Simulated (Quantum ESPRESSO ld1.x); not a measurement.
The mendelevium ion Md77+, 24 electrons, occupied as [Ar] 3d6 (the NIST ground configuration).

All-electron calculation, Dirac Kohn-Sham, relativistic LDA (MacDonald-Vosko exchange, VWN5 correlation), spin-unpolarised, spherical densities, point nucleus; open shells fill j = l - 1/2 first. Program: ld1.x of Quantum ESPRESSO 7.5.

Energy parts (eV):
part                    energy
total                  -792091
kinetic                1074159
electron-nucleus      -1951358
Hartree                  91275
exchange-correlation     -6167

Orbitals (lengths in bohr, moments of r in powers of bohr):
orbital  occ.  eigenvalue (eV)       <r^4>  <1/r>
1s1/2       2      -151214.730   1.183e-07  147.2
2s1/2       2       -34156.505  0.00001495  38.18
2p1/2       2       -33258.289   8.296e-06  37.88
2p3/2       4       -27140.964  0.00001840  25.45
3s1/2       2       -12841.521   0.0004666  14.23
3p1/2       2       -12476.332   0.0003821  14.07
3p3/2       4       -10905.523   0.0006512  10.71
3d3/2       4       -10419.374   0.0003794  10.57
3d5/2       2       -10106.188   0.0004387  9.969

The highest occupied level is 3d5/2 at -10106.2 eV. The density falls to 0.001 e/bohr^3 at r = 0.44 bohr. For comparison, the ionisation energy in NIST's Atomic Spectra Database is 10220 eV (theoretical). In exact Kohn-Sham theory the highest level is minus the ionisation energy, but local and semilocal functionals leave it too shallow, through self-interaction and a potential that decays too fast; potentials with the right tail come closer. Summed over all electrons, <r^2> = 0.2633 bohr^2, which gives a Langevin (diamagnetic) susceptibility term of -0.209 x 10^-6 cm^3/mol.

Run on one thread of a shared host, so times are rough (Intel(R) Xeon(R) Processor @ 2.60GHz): 0.64 s of CPU time, 0.65 s wall, 21 iterations on 2153 mesh points.

Beside tabulated values, note that spin-unpolarised runs miss the spin-polarisation part of the exchange energy of open shells.
